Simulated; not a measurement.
Input:

Input:
```yaml
crystal:
  periodic: [false, false, false]
  atoms:
    - {symbol: F, position_ang: [0.09702274, -0.21372001, -0.65924507]}
    - {symbol: F, position_ang: [1.90222738, -0.51284677, 0.82747112]}
    - {symbol: H, position_ang: [1.11828981, -0.37846213, 0.19861246]}
    - {symbol: F, position_ang: [-2.00182361, 0.73223562, -0.15073984]}
    - {symbol: H, position_ang: [-1.09512840, 0.32744259, -0.35598838]}
basis:
  gaussian:
    orbitals: def2-TZVP
hamiltonian:
  xc: b3lyp
  dispersion: d3bj
total_charge: -1
phonons: {temperatures: {t_min: 298.15, t_max: 298.15, t_step: 100}}
```

Task: Predict the final energy.

Result: -300.99471 Eh (B3LYP-D3(BJ)/def2-TZVP). The basis has 105 functions.

It need not be the lowest isomer of its formula.
